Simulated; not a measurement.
The gradient vanishes at this geometry of C2H10OSi2 (drawn as OCC([SiH3])[SiH3]).

```xyz
15

O      1.6499    -0.1260    -1.2684
C      0.5813     0.8146    -1.1404
C     -0.4835     0.3626    -0.1179
Si     0.0897     0.6223     1.6668
Si    -0.9963    -1.4416    -0.4254
H      2.0980    -0.1875    -0.4056
H      0.1351     0.8755    -2.1447
H      0.9718     1.8217    -0.8940
H     -1.3935     0.9767    -0.2481
H      1.4714     0.0575     1.8299
H     -0.8087    -0.0667     2.6434
H      0.1527     2.0807     2.0023
H     -1.1256    -1.7052    -1.8924
H     -0.0194    -2.4062     0.1670
H     -2.3230    -1.6784     0.2275
```
Charge 0, spin multiplicity 1.

**Question.** A frequency calculation with PBE/def2-TZVP, restricted follows. What does it show?

**Answer.** Minimum. Harmonic wavenumbers (cm⁻¹): 87, 116, 142, 147, 188, 221 (the lowest ones). Another start of this set ends 0.65 kcal/mol lower at this level (same bonds; that end against this one: another conformation, O–C–C–Si torsions 46/170° against 48/77°; C1).
